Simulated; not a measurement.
`CC[N](CC)[Zr]([OH])([Cl])[O]C` and `CC[N](CC)[Zr]([OH])([Cl])[N](C)C` differ in one atom or group.

PBE0-D4/def2-TZVP geometries, multiplicity 1. Each molecule was computed in one conformer, which needn't be the lowest.

Elements past krypton have def2 core potentials.

```
                                      property  `CC[N](CC)[Zr]([OH])([Cl])[O]C`
size of the dipole moment (PBE/def2-TZVPP) / D                             3.49
         HOMO energy (ωB97M-V/def2-TZVPP) / eV                            -8.71
            HOMO energy (PBE0/def2-TZVPP) / eV                            -6.47
         HOMO–LUMO gap (B3LYP/def2-TZVPP) / eV                             5.82
           LUMO energy (B3LYP/def2-TZVPP) / eV                            -0.43
           HOMO energy (B3LYP/def2-TZVPP) / eV                            -6.26
```

Question: What does the change do to each property? (Estimate.)

Answer: Computed: 
| property | `CC[N](CC)[Zr]([OH])([Cl])[N](C)C` | shift |
| --- | --- | --- |
| size of the dipole moment (PBE/def2-TZVPP) / D | 3.29 | -0.20 |
| HOMO energy (ωB97M-V/def2-TZVPP) / eV | -8.55 | 0.16 |
| HOMO energy (PBE0/def2-TZVPP) / eV | -6.31 | 0.16 |
| HOMO–LUMO gap (B3LYP/def2-TZVPP) / eV | 5.62 | -0.20 |
| LUMO energy (B3LYP/def2-TZVPP) / eV | -0.49 | -0.06 |
| HOMO energy (B3LYP/def2-TZVPP) / eV | -6.10 | 0.16 |

With PBE0 the HOMO rises by 0.16 eV and the LUMO falls by 0.06 eV, so the gap narrows by about 0.22 eV. PBE moves the HOMO by 0.15 eV and ωB97M-V by 0.16 eV. Dipoles are sizes alone; their direction can turn.

B3LYP here is the variant with VWN-RPA as its local correlation; programs differ in this.

Positive LUMOs are unbound, so they and the gaps depend on the basis.

Wall times of runs on species here (24 to 28 atoms): PBE0-D4/def2-TZVPP single point (2 runs), 8.5 to 14 s each; B97M-V/def2-TZVPP single point (2 runs), 11 to 13 s each; wB97M-V/def2-TZVPP single point (2 runs), 10 to 15 s each; PBE0-D4/def2-TZVP relaxation (2 runs), 72 s to 6.3 min each. They ran on one NVIDIA H100 GPU, with 4 to 11 threads (processor not recorded). Some GPUs were shared with other jobs. The program was a development build.
